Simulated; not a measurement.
C3H7B can be A, `BC1CC1`, or B, `B1CCC1`.

Program: an electronic-structure code. Geometries: PBE0-D4/def2-TZVP. ΔE: electronic, gas phase. CCSD(T)/CBS adds triple-zeta CCSD(T) − MP2 to the extrapolated MP2 energy (def2 sets, frozen cores). DFT in def2-TZVPP. B3LYP here is the variant with VWN-RPA as its local correlation; programs differ in this.

Which isomer does CCSD(T)/CBS put lower? Give the gap. (An estimate is asked.)

Computed: B, by 4.6 kcal/mol.

Give E(B) − E(A) in kcal/mol with B2PLYP, PBE0-D4, MP2/def2-TZVPP, B3LYP-D4, r2SCAN-D4, CCSD(T)/def2-SVP, ωB97M-V. (Estimate.)

The calculation gave: B2PLYP -2.9, PBE0-D4 -5.0, MP2/def2-TZVPP -4.2, B3LYP-D4 -2.6, r2SCAN-D4 -4.4, CCSD(T)/def2-SVP -3.4, ωB97M-V -4.7. None reverses the order clearly.

Does the order hold for the free energy at 298.15 K (harmonic terms from PBE0-D4)? (An estimate is asked.)

The calculation gave: Yes: G(B) − G(A) = -3.0 kcal/mol.

Largest T1 diagnostic: 0.010.

At CCSD(T), def2-SVP lies +1.2 kcal/mol from the extrapolated value and def2-TZVPP +0.5 kcal/mol. In def2-TZVPP, CCSD(T) changes the Hartree–Fock value by −5.2 kcal/mol (the triples alone add −0.6 kcal/mol) and MP2 changes it by −5.3 kcal/mol.

Wall times of runs on species here (11 atoms): PBE0-D4/def2-TZVPP single point (2 runs), 3.2 to 3.3 s each; PBE0-D4/def2-TZVP vibrational analysis (2 runs), 2.6 min each. They ran on 2 threads of Arm Neoverse V1. The hosts were shared with other jobs. The program was a development build.
